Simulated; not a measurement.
Reactions of C$_{2}$H$_{6}$OSi, SMILES `CO[Si]C`.

Computed with an electronic-structure code on PBE0-D4/def2-TZVP structures; ΔE is electronic, products minus reactants. CCSD(T)/CBS adds triple-zeta CCSD(T) − MP2 to the extrapolated MP2 energy (def2 sets, frozen cores). This one scheme is used for every species. DFT in def2-TZVPP. For Ge outer-core shells are correlated without core-valence functions, which leaves a few kJ/mol of doubt a bond. Scalar relativity is left out up to krypton. One conformer a species, not always the lowest.

| reaction | B2PLYP (kcal/mol) | ωB97X-V (kcal/mol) | HF/CBS(def2) (kcal/mol) | PBE0-D4 (kcal/mol) |
| --- | --- | --- | --- | --- |
| `CO[Si]C` → `C1C[SiH2]O1` | -8.8 | -12.8 | -11.0 | -11.5 |
| `CO[Si]C` + `CCSC` → `CCCSC` + `C[Si]O` | -11.9 | -12.2 | -10.4 | -12.8 |
| `CO[Si]C` + `[OH][Ge][SH]` → `C[O][Ge][SH]` + `C[Si]O` | 1.3 | 1.6 | 2.4 | 1.4 |
| `CO[Si]C` → `C[SiH]` + `C=O` | 58.3 | 60.9 | 52.9 | 62.2 |

**Question.** Give the CCSD(T)/CBS values in the same order. (Best estimate.)

**Answer.** The calculation gave: -10.2, -13.5, 1.2, 60.2 kcal/mol.

Largest T1 diagnostic: 0.015, for `C=O`.

Wall-clock times of runs on species here (4 to 15 atoms): PBE0-D4/def2-TZVPP single point (9 runs), 0.35 to 6 s each; PBE0-D4/def2-TZVP vibrational analysis (9 runs), 4 s to 4.7 min each. They ran on 2 to 4 threads of various Arm Neoverse and Intel Xeon processors (where recorded). Some hosts were shared, so the times are rough. The program was a development build.
